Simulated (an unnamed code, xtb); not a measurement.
Species: BF, charge 0, multiplicity 1. SMILES: [B]F

Atoms: B1, F2. Bonds: B1-F2.

Optimised bond lengths (Å) and angles (degrees) at several levels: GFN2-xTB with xtb; PBE/def2-TZVP with the unnamed code; B3LYP-D3(BJ)/def2-TZVP with the unnamed code; PBE0/def2-TZVP with the unnamed code; MP2/def2-TZVP with the unnamed code.

```tsv
coordinate	GFN2-xTB	PBE/def2-TZVP	B3LYP-D3(BJ)/def2-TZVP	PBE0/def2-TZVP	MP2/def2-TZVP
B1-F2	1.244	1.276	1.265	1.263	1.269
```
